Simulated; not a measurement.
All-electron atom: neutral copernicium in [Rn] 5f14 6d10 7s2 (a chosen configuration; the ground configuration is not known).

All-electron calculation, non-relativistic Kohn-Sham, exchange-only LDA, spin-polarised, spherical densities, point nucleus; relativity is left out, which matters for an element this heavy. Program: a radial shooting solver on a logarithmic mesh with Libxc functionals.

Energy parts (eV):
total: -1113440.81
kinetic: 1113440.81
electron-nucleus: -2640177.77
Hartree: 428957.44
exchange: -15661.29

Orbitals (lengths in bohr, moments of r in powers of bohr):
| orbital | occ. | eigenvalue (eV) | <r> | <r^4> |
|---|---|---|---|---|
| 1s | 2 | -151060.8 | 0.01349 | 1.484e-07 |
| 2s | 2 | -27273.33 | 0.05605 | 0.00002250 |
| 2p | 6 | -26562.12 | 0.04715 | 0.00001378 |
| 3s | 2 | -7344.535 | 0.1375 | 0.0006810 |
| 3p | 6 | -6979.973 | 0.1298 | 0.0005790 |
| 3d | 10 | -6296.099 | 0.1116 | 0.0003548 |
| 4s | 2 | -2067.117 | 0.2838 | 0.01147 |
| 4p | 6 | -1887.139 | 0.2806 | 0.01132 |
| 4d | 10 | -1547.941 | 0.2716 | 0.01067 |
| 4f | 14 | -1069.388 | 0.2499 | 0.008543 |
| 5s | 2 | -500.8958 | 0.5543 | 0.1621 |
| 5p | 6 | -422.0488 | 0.5671 | 0.1817 |
| 5d | 10 | -278.4521 | 0.5978 | 0.2374 |
| 5f | 14 | -94.4886 | 0.6803 | 0.4686 |
| 6s | 2 | -77.4846 | 1.163 | 3.213 |
| 6p | 6 | -51.4019 | 1.263 | 4.681 |
| 6d | 10 | -11.1901 | 1.674 | 18.68 |
| 7s | 2 | -4.1706 | 3.441 | 307.2 |

The highest occupied level is 7s at -4.171 eV. The density falls to 0.001 e/bohr^3 at r = 4.78 bohr. Virial ratio -V/T = 2.00000. Summed over all electrons, <r^2> = 90.74 bohr^2, which gives a Langevin (diamagnetic) susceptibility term of -71.9 x 10^-6 cm^3/mol. The electron density at the nucleus is 1.02e+06 e/bohr^3.

The calculation behind this took 0.48 s of wall time on one thread of Intel Xeon Platinum 8259CL. The host was shared with other jobs, which can slow a run.
